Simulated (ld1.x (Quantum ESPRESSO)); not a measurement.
## What one change does to a pseudopotential (Pu, TM semilocal)

| Property | Result |
| --- | --- |
| Element | plutonium (Pu) |
| Generator | ld1.x (Quantum ESPRESSO) 7.5 |
| Type | norm-conserving Troullier–Martins (semilocal form) |
| Functional | PBEsol |
| Relativity | scalar-relativistic |
| Frozen core | [Xe] 4f14 5d10 |
| Valence charge | 16 |
| Reference configuration | 5f5 6s2 6p6 6d0 7s0 7p0 (charge +3) |
| Partial waves | 6s (bound): rc 2.15 bohr; 6p (bound): rc 1.60 bohr; 6d (bound, empty): rc 3.85 bohr; 5f (bound): rc 1.60 bohr |
| Local potential | the f channel |
| Core correction | Bessel-smoothed model core inside 1.40 bohr |

Change: form changed from semilocal to separable (Kleinman–Bylander), still TM; local potential the s channel.

Cutoffs: the cutoffs (Ry, on a coarse ladder) from which the occupation-weighted sum of valence levels, in a spherical-Bessel basis at the reference potential, stays within 10 and 1 mRy of its value at 400 Ry; they do not see the model core or the augmentation charge, which bear on the density cutoff. Errors are all-electron minus pseudo energies relative to the spin-unpolarised reference configuration.

Q: What does the change do?

A: The potential gets neither clearly harder nor softer (100 Ry and 120 Ry → 100 Ry and 120 Ry); the number of tests that count goes from 6 to 7; of the 6 tests that both files solve, the error grows in 0 and shrinks in 1 by more than 15 % and 0.3 meV (median size 1214.4 → 1260.9 meV); the range in which the d phases agree narrows (upper end 2.1 → -0.4); neither file shows a bound ghost at the reference potential, the only one tested. In the semilocal form every listed channel keeps its own potential, so the choice of the local channel does not act on these tests. It acts once the file is put into the separable form. A semilocal file is local in each channel, so a ghost entry of none says nothing of the separable form that plane-wave codes build from it.

| quantity | base | changed |
| --- | --- | --- |
| cutoff, loose | 100 Ry | 100 Ry |
| cutoff, tight | 120 Ry | 120 Ry |
| bound ghosts | none | none |
| tests counted (converged, no solver errors) | 6 of 7 | 7 of 7 |
| error for 5f6 6s2 6p6 6d0 7s2 7p0, meV [ΔE -39.69 eV] | +1513 | +1559 |
| error for 5f6 6s2 6p6 6d0 7s1 7p0, meV [ΔE -33.34 eV] | +995 | +1041 |
| error for 5f6 6s2 6p6 6d0 7s0 7p0, meV [ΔE -21.69 eV] | -56 | -17 |
| error for 5f6 6s2 6p6 6d0.5 7s1.5 7p0, meV [ΔE -38.41 eV] | +1123 | +1169 |
| error for 5f5 6s2 6p6 6d0 7s2 7p0, meV [ΔE -32.50 eV] | +2869 | +2874 |
| error for 5f6 6s2 6p6 6d0 7s1.5 7p0, meV [ΔE -37.15 eV] | +1305 | +1352 |
| s: phases at 4.21 bohr within 0.05 rad from the reference energy up to (Ry; the scan ends near 5) | -2.3 | -2.3 |
| p: phases at 4.21 bohr within 0.05 rad from the reference energy up to (Ry; the scan ends near 5) | n/a | n/a |
| d: phases at 4.21 bohr within 0.05 rad from the reference energy up to (Ry; the scan ends near 5) | 2.1 | -0.4 |
| f: phases at 4.21 bohr within 0.05 rad from the reference energy up to (Ry; the scan ends near 5) | n/a | n/a |

Base: Tests not counted: 5f6 6s2 6p6 6d0 7s0 7p2 (solver errors, printed error -7.3 eV).

The phases are scanned on a grid, which can step over a narrow ghost, so a range of agreement may be shorter than given.

Time and hardware: of two timed runs behind this, the shorter took 2.6 s of wall time and the longer 2.7 s, on one thread (processor not recorded).
